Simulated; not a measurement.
The nickel ion Ni22+, 6 electrons, occupied as [He] 2s2 2p2 (the NIST ground configuration).

Method: non-relativistic Kohn-Sham, PBE, spin-polarised, spherical densities, point nucleus; open shells are filled with parallel spins first; computed with a radial shooting solver on a logarithmic mesh with Libxc functionals.

Energy parts (hartree):
| part | energy |
|---|---|
| total | -1087.65581 |
| kinetic | 1087.47657 |
| electron-nucleus | -2260.33526 |
| Hartree | 114.63770 |
| exchange-correlation | -29.43483 |

Orbitals (lengths in bohr, moments of r in powers of bohr; <r^-3> diverges for s and p1/2):
orbital  occ.  eigenvalue (hartree)  <r^-3>
1s up       1             -345.6918       -
1s down     1             -345.2341       -
2s up       1             -74.25510       -
2s down     1             -73.42751       -
2p up       2             -71.38556   712.4
2p down     0             -70.39162   706.3

The highest occupied level is 2p up at -1942.5 eV. For comparison, the ionisation energy in NIST's Atomic Spectra Database is 2008 eV (semi-empirical). In exact Kohn-Sham theory the highest level is minus the ionisation energy, but local and semilocal functionals leave it too shallow, through self-interaction and a potential that decays too fast; potentials with the right tail come closer. Summed over all electrons, <r^2> = 0.2283 bohr^2, which gives a Langevin (diamagnetic) susceptibility term of -0.181 x 10^-6 cm^3/mol. Spin moment in Bohr magnetons: 2. The density falls to 0.001 e/bohr^3 at r = 0.74 bohr. The spin density at the nucleus is -2.18 e/bohr^3 (1s -13.34, 2s 11.17), a Fermi contact field of -114 T.

The calculation behind this took 0.06 s on one thread (processor not recorded).
